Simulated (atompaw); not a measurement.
# Pseudopotential generation for germanium (Ge): PAW (atompaw), PBEsol, scalar-relativistic.

atompaw 4.2.0.5 was run on this input:

```
Ge 32
GGA-PBESOL scalarrelativistic loggrid 1500 logderivrange -3 5 201
4 4 3 0 0 0
4 1 1.75
0 0 0
c
c
c
v
c
c
v
c
1
2.70 2.45 2.40 1.90
y
0.3
n
y
2.15
n
custom rrkj vanderbiltortho sinc
bessel
2.70
1.75
2.70
2.70
PWSCFOUT
UPFDX 0.0125d0 UPFXMIN -7.d0 UPFZMESH 32.d0
END
```

Command:

```bash
atompaw < Ge.input > Ge.log
```

Resulting log (summary file):

```
Completed calculations for Ge (AE)

 Exchange-correlation type: GGA, Perdew-Burke-Ernzerhof modified (PBEsol)

 Radial integration grid is logarithmic
 r0 =   2.6318935E-04 h =   8.4220592E-03   n =      1500 rmax =   8.0000000E+01

 Scalar relativistic calculation

 AEatom converged in  37 iterations
   nz     =  32.00
   delta  =       1.211727886887E-17

 All Electron Orbital energies:
  n  l      occupancy      energy
  1  0      2.0000000E+00 -8.0510990E+02
  2  0      2.0000000E+00 -1.0089044E+02
  3  0      2.0000000E+00 -1.2506759E+01
  4  0      2.0000000E+00 -1.0016573E+00
  2  1      6.0000000E+00 -8.8207754E+01
  3  1      6.0000000E+00 -8.6340972E+00
  4  1      1.7500000E+00 -4.1108791E-01
  3  2      1.0000000E+01 -2.3046923E+00

 Total energy
   Total                    :    -4194.50112977780282

 ---
 Completed calculations for Ge (SC)

 Exchange-correlation type: GGA, Perdew-Burke-Ernzerhof modified (PBEsol)

 Radial integration grid is logarithmic
 r0 =   2.6318935E-04 h =   8.4220592E-03   n =      1500 rmax =   8.0000000E+01

 Scalar relativistic calculation

 SCatom converged in   3 iterations
   nz     =  32.00
   delta  =       5.494106129428E-17

 Valence Electron Orbital energies:
  n  l      occupancy      energy
   4  0      2.0000000E+00 -1.0016573E+00
   4  1      1.7500000E+00 -4.1108791E-01

 Total energy
   Total                    :    -4194.50112977679237
   Valence                  :     -160.56385127131182

 PAW parameters:
       lmax =            1
         rc =    2.7081478335019051
        irc =         1098
   rc_shape =    2.4685053845699652
    rc_vloc =    2.4069104502842600
    rc_core =    1.9012227197117848
   Vloc: truncated form - Vps(r)=A.sin(qr)/r for r<rc
   Projector type: RRKJ pseudization + Vanderbilt ortho.
   Sinc^2 compensation charge shape zeroed at   2.4685E+00

 Number of basis functions     4
 No.   n  nodes  l      Energy         Cp coeff         Occ
  1    4    3    0   -0.1001657E+01  0.2621912E+02  0.2000000E+01
  2  999    4    0    0.3000000E+00  0.1709482E+01  0.0000000E+00
  3    4    2    1   -0.4110879E+00  0.5417187E+01  0.1750000E+01
  4  999    3    1    0.2150000E+01 -0.9404051E+00  0.0000000E+00

 Eigenvalues of overlap operator (in the basis of projectors):
    1        1.30180024E-01
    2        2.26891598E-01
    3        7.55510167E+00
    4        2.07906276E+02

 Orbital leakage outside PAW augmentation regions
   orb  is_core?  %out_of_sphere
   1 0    T           0.00
   2 0    T           0.00
   3 0    T           0.00
   4 0    F          19.75
   2 1    T          -0.00
   3 1    T           0.00
   4 1    F          45.41
   3 2    T           0.14

 Summary of PAW energies
   Total valence energy     :   -160.56385620855764
   Smooth energy            :      3.98479520842368
   One center               :   -164.54865141698133
   Smooth kinetic           :      3.12429079413270
   Vloc energy              :      2.44689521571585
   Smooth exch-corr         :     -4.25996913380331
   One-center xc            :   -151.50459043376972
```

The run took about 5 s on one core of a shared server CPU.
